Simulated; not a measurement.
Compare A (`[SiH3][AlH][CH2]CCl`) with its isomer B (`C[CH2][Al]([SiH3])[Cl]`).

Isolated molecules relaxed with PBE0-D4/def2-TZVP; ΔE leaves out vibrations. CCSD(T)/CBS is the MP2 limit (def2-TZVPP, def2-QZVPP) plus CCSD(T) − MP2 in def2-TZVPP, frozen cores. Functionals use def2-TZVPP. B3LYP here is the variant with VWN-RPA as its local correlation; programs differ in this. One conformer a species, not always the lowest.

Problem. Which isomer does CCSD(T)/CBS put lower? Give the gap. (Estimate.)

Solution. Computed: B, by 54.6 kcal/mol.

Problem. Give E(B) − E(A) in kcal/mol with B3LYP-D4, PBE-D4, HF/def2-TZVPP, MP2/def2-TZVPP, B2PLYP, ωB97M-V, CCSD(T)/def2-TZVPP. (Best estimate.)

Solution. The calculation gave: B3LYP-D4 -54.0, PBE-D4 -52.4, HF/def2-TZVPP -56.2, MP2/def2-TZVPP -55.7, B2PLYP -54.9, ωB97M-V -54.5, CCSD(T)/def2-TZVPP -54.4. None reverses the order clearly.

Largest T1 diagnostic: 0.011.

From PBE to PBE0 (25 % exact exchange), in def2-TZVPP and without D4, E(B) − E(A) moves by −1.4 kcal/mol.

Wall times of runs on species here (13 atoms): PBE-D4/def2-TZVPP single point (2 runs), 2.8 to 3.6 s each; CCSD(T)/def2-TZVPP single point (2 runs), 3.4 to 4.8 min each. They ran on 4 threads of Arm Neoverse V1 or Arm Neoverse V2. The hosts were shared, and the program was a development build.
